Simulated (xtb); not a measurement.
C$_{2}$H$_{6}$AuClS, charge -2, singlet, at the geometry of the source list (GFN-xTB shapes and energies of metal compounds can be far from the true ones) (the multiplicity is a formal guess); GFN2-xTB (xtb 6.7.1).

Here is a job for xtb.
```
$ xtb mol.xyz --gfn 2 --chrg -2 --uhf 0 --json

# file mol.xyz
11

Au     1.61860000    -1.58070000     0.01030000
Cl     3.69980000    -2.33190000     0.39400000
C     -0.21670000     0.79500000    -1.33070000
S     -0.54120000    -0.71430000    -0.36290000
C     -0.95800000     0.05260000     1.23660000
H      0.54380000     1.39440000    -0.84120000
H     -1.14600000     1.34890000    -1.42720000
H      0.13020000     0.47760000    -2.30840000
H     -0.14980000     0.69980000     1.56060000
H     -1.09920000    -0.75350000     1.94880000
H     -1.88160000     0.61220000     1.12010000
```

It wrote (shortened):

```
   ID    Z sym.   atoms
    1   79 Au     1
    2   17 Cl     2
    3    6 C      3, 5
    4   16 S      4
    5    1 H      6-11

           -------------------------------------------------
          |                Calculation Setup                |
           -------------------------------------------------

           -------------------------------------------------
          |                 G F N 2 - x T B                 |
           -------------------------------------------------

          ...................................................
          :                      SETUP                      :
          :.................................................:
          :  # basis functions                  44          :
          :  # atomic orbitals                  41          :
          :  # shells                           19          :
          :  # electrons                        40          :
          :  max. iterations                   250          :
          :  Hamiltonian                  GFN2-xTB          :
          :  restarted?                      false          :
          :  GBSA solvation                  false          :
          :  PC potential                    false          :
          :  electronic temp.          300.0000000     K    :
          :  accuracy                    1.0000000          :
          :  -> integral cutoff          0.2500000E+02      :
          :  -> integral neglect         0.1000000E-07      :
          :  -> SCF convergence          0.1000000E-05 Eh   :
          :  -> wf. convergence          0.1000000E-03 e    :
          :  Broyden damping             0.4000000          :
          :  net charge                         -2          :
          :  unpaired electrons                  0          :
          ...................................................

 iter      E             dE          RMSdq      gap      omega  full diag
   1    -19.0969970 -0.190970E+02  0.781E+00    0.82       0.0  T
   2    -19.2392434 -0.142246E+00  0.417E+00    0.82       1.0  T
   3    -19.2429422 -0.369880E-02  0.244E+00    0.73       1.0  T
   4    -19.2441702 -0.122801E-02  0.798E-01    0.75       1.0  T
   5    -19.2445589 -0.388664E-03  0.399E-01    0.78       1.0  T
   6    -19.2448230 -0.264129E-03  0.198E-01    0.80       1.0  T
   7    -19.2449492 -0.126139E-03  0.963E-02    0.79       1.0  T
   8    -19.2449779 -0.286917E-04  0.528E-02    0.79       1.0  T
   9    -19.2449885 -0.106621E-04  0.253E-02    0.80       1.2  T
  10    -19.2449903 -0.179585E-05  0.744E-03    0.80       4.1  T
  11    -19.2449905 -0.162474E-06  0.223E-03    0.80      13.5  T
  12    -19.2449905 -0.363505E-08  0.106E-03    0.80      28.5  T
  13    -19.2449905 -0.186748E-08  0.450E-04    0.80      67.0  T
  14    -19.2449905 -0.421320E-09  0.216E-04    0.80     139.5  T

   *** convergence criteria satisfied after 14 iterations ***

         :::::::::::::::::::::::::::::::::::::::::::::::::::::
         ::                     SUMMARY                     ::
         :::::::::::::::::::::::::::::::::::::::::::::::::::::
         :: total energy             -19.121746160048 Eh    ::
         :: gradient norm              0.236658845605 Eh/a0 ::
         :: HOMO-LUMO gap              0.795489829760 eV    ::
         ::.................................................::
         :: SCC energy               -19.244976286152 Eh    ::
         :: -> isotropic ES            0.358798651984 Eh    ::
         :: -> anisotropic ES         -0.016385738434 Eh    ::
         :: -> anisotropic XC         -0.008118533230 Eh    ::
         :: -> dispersion             -0.011094775034 Eh    ::
         :: repulsion energy           0.123230126103 Eh    ::
         :: add. restraining           0.000000000000 Eh    ::
         :: total charge              -2.000000000000 e     ::
         :::::::::::::::::::::::::::::::::::::::::::::::::::::

           -------------------------------------------------
          |                Property Printout                |
           -------------------------------------------------

    * Orbital Energies and Occupations

         #    Occupation            Energy/Eh            Energy/eV
      -------------------------------------------------------------
         1        2.0000           -0.7594147             -20.6647
       ...           ...                  ...                  ...
         8        2.0000           -0.1580966              -4.3020
         9        2.0000           -0.1553477              -4.2272
        10        2.0000           -0.1351323              -3.6771
        11        2.0000           -0.1351008              -3.6763
        12        2.0000           -0.1003232              -2.7299
        13        2.0000           -0.0927126              -2.5228
        14        2.0000           -0.0730013              -1.9865
        15        2.0000           -0.0729713              -1.9856
        16        2.0000           -0.0644412              -1.7535
        17        2.0000           -0.0633732              -1.7245
        18        2.0000           -0.0605828              -1.6485
        19        2.0000           -0.0342128              -0.9310
        20        2.0000            0.1630322               4.4363 (HOMO)
        21        0.0000            0.1922659               5.2318 (LUMO)
        22                          0.2411081               6.5609
        23                          0.2883792               7.8472
        24                          0.2908669               7.9149
        25                          0.3538628               9.6291
        26                          0.3547226               9.6525
        27                          0.3547365               9.6529
        28                          0.3555278               9.6744
        29                          0.3595620               9.7842
        30                          0.3633350               9.8868
        31                          0.3633826               9.8881
       ...                                ...                  ...
        41                          1.1073353              30.1321
      -------------------------------------------------------------
                  HL-Gap            0.0292337 Eh            0.7955 eV
             Fermi-level            0.1776491 Eh            4.8341 eV

     #   Z          covCN         q      C6AA      α(0)
     1  79 Au       1.826     0.160   281.690    32.151
     2  17 Cl       0.879    -0.669   122.060    16.902
     3   6 C        3.744     0.038    19.999     6.379
     4  16 S        2.885    -0.981   189.671    23.179
     5   6 C        3.744     0.038    20.000     6.380
     6   1 H        0.925    -0.116     6.155     3.880
     7   1 H        0.925    -0.105     5.753     3.751
     8   1 H        0.925    -0.072     4.672     3.380
     9   1 H        0.925    -0.116     6.154     3.879
    10   1 H        0.925    -0.072     4.674     3.381
    11   1 H        0.925    -0.105     5.754     3.751

 Mol. C6AA /au·bohr⁶  :       4150.525125
 Mol. C8AA /au·bohr⁸  :     184256.200152
 Mol. α(0) /au        :        107.013127

Wiberg/Mayer (AO) data.
largest (>0.10) Wiberg bond orders for each atom

 ---------------------------------------------------------------------------
     #   Z sym  total        # sym  WBO       # sym  WBO       # sym  WBO
 ---------------------------------------------------------------------------
     1  79 Au   1.409 --     4 S    0.806     2 Cl   0.561
     2  17 Cl   0.613 --     1 Au   0.561
     3   6 C    3.904 --     8 H    0.991     7 H    0.979     6 H    0.976
                             4 S    0.820     5 C    0.112
     4  16 S    2.523 --     3 C    0.820     5 C    0.820     1 Au   0.806
     5   6 C    3.904 --    10 H    0.991    11 H    0.979     9 H    0.976
                             4 S    0.820     3 C    0.112
     6   1 H    0.987 --     3 C    0.976
     7   1 H    0.989 --     3 C    0.979
     8   1 H    0.995 --     3 C    0.991
     9   1 H    0.987 --     5 C    0.976
    10   1 H    0.995 --     5 C    0.991
    11   1 H    0.989 --     5 C    0.979
 ---------------------------------------------------------------------------

Topologies differ in total number of bonds
Writing topology from bond orders to xtbtopo.mol

molecular dipole:
                 x           y           z       tot (Debye)
 q only:       -2.621       3.044       0.123
   full:       -2.991       4.960       0.571      14.794
molecular quadrupole (traceless):
                xx          xy          yy          xz          yz          zz
 q only:      -24.088      27.420       4.518      -4.787       3.454      19.570
  q+dip:      -29.229      30.363       2.486      -7.945       1.188      26.743
   full:      -29.402      30.002       3.350      -7.860       1.572      26.052

           -------------------------------------------------
          | TOTAL ENERGY              -19.121746160048 Eh   |
          | GRADIENT NORM               0.236658845605 Eh/α |
          | HOMO-LUMO GAP               0.795489829760 eV   |
           -------------------------------------------------

normal termination of xtb
```
